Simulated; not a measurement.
C2H9AsSi, SMILES `CC[AsH][SiH3]`. Charge 0, multiplicity 1.

```
atom   x (Å)   y (Å)   z (Å)
  C1   0.485   1.819   1.190
  C2   0.610   0.544   0.377
 As3  -0.955   0.298  -0.825
 Si4  -0.519  -1.952  -1.387
  H5   1.371   1.975   1.813
  H6  -0.383   1.785   1.853
  H7   0.373   2.695   0.546
  H8   1.486   0.583  -0.276
  H9   0.721  -0.328   1.023
 H10  -1.932  -0.110   0.274
 H11  -1.720  -2.545  -2.033
 H12  -0.148  -2.774  -0.202
 H13   0.611  -1.990  -2.354
```

Problem. What are the harmonic wavenumbers in cm⁻¹ at PBE0-D4/def2-TZVP (finite differences of forces, unscaled)? (An estimate is asked.)

Solution. The program gave: 58, 94, 115, 233, 265, 365, 447, 536, 560, 653, 699, 794, 883, 935, 944, 988, 1016, 1067, 1250, 1265, 1405, 1463, 1488, 1491, 2187, 2206, 2221, 2228, 3043, 3069, 3110, 3112, 3134.

Problem. Is this a minimum?

Solution. Yes, all 33 modes are real.

Problem. Give the ideal-gas thermochemistry at 298.15 K and 1 bar (rigid rotor, harmonic oscillator; point group C1, symmetry number 1).

Solution. Zero-point energy 259.1 kJ/mol; H(298) − E = 281.8 kJ/mol; entropy 365.3 J/(mol·K), of which translation 170.1, rotation 113.9, vibration 81.3; G(298) − E = 172.9 kJ/mol. Modes under 100 cm⁻¹ are hindered rotations or soft bends, so the harmonic entropy is rough.

Problem. And at 400, 500, 600, 800 and 1000 K?

Solution. 
```tsv
T (K)	H − E (kJ/mol)	S (J/mol/K)	G − E (kJ/mol)
400	295.2	403.6	133.8
500	310.7	438.0	91.6
600	328.1	469.8	46.2
800	367.8	526.6	-53.5
1000	412.4	576.3	-163.9
```

Wall times of runs on this molecule (13 atoms): PBE0-D4/def2-TZVP relaxation, 35 s; PBE0-D4/def2-TZVP vibrational analysis, 3.4 min. They ran on 4 threads of Arm Neoverse V2. The hosts were shared with other jobs. The program was a development build.
